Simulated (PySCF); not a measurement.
PySCF was given this input:
```python
from pyscf import gto, scf, cc

mol = gto.Mole()
mol.atom = '''
    C     1.559542   -0.854831   -0.060579
    Si   -0.004100    0.110428    0.419904
    C    -1.615482   -0.777351   -0.087813
    O     0.147495    1.521066   -0.416852
    H     2.455580   -0.308055    0.212588
    H     1.592451   -1.822975    0.428377
    H     1.584879   -1.016602   -1.136717
    H    -1.650777   -0.907455   -1.169306
    H    -2.498882   -0.217552    0.206633
    H    -1.684289   -1.759852    0.366113
    H    -0.585888    2.111072   -0.561175
'''
mol.basis = '3-21g'
mol.charge = 0
mol.spin = 1
mol.verbose = 4
mol.build()

mf = scf.UHF(mol)
mf.kernel()

mycc = cc.CCSD(mf)
mycc.level_shift = 0.2
mycc.kernel()
print('E(CCSD) = %.10f' % mycc.e_tot)
```

Question: What is the computed number of basis functions (PySCF with CCSD/3-21G)?

Answer: 54

Question: Predict the SCF-reference dipole moment from CCSD/3-21G.

Answer: 1.70 D

Question: What is the computed coupled-cluster correlation energy (without the perturbative part) (CCSD/3-21G)?

Answer: -0.3888 Eh

Question: What nuclear repulsion energy does CCSD/3-21G give?

Answer: 168.1637 Eh

Question: Predict the SCF-reference Mulliken (on the basis functions themselves) charges in atom order from CCSD/3-21G.

Answer: C1 -1.08, Si2 1.34, C3 -1.10, O4 -0.87, H5 0.23, H6 0.21, H7 0.22, H8 0.22, H9 0.21, H10 0.22, H11 0.40

These values belong to the state on which the SCF converged, which isn't shown to be the lowest.

Question: Roughly what does it cost on one core?

Answer: about 21 core-seconds (a rough figure).
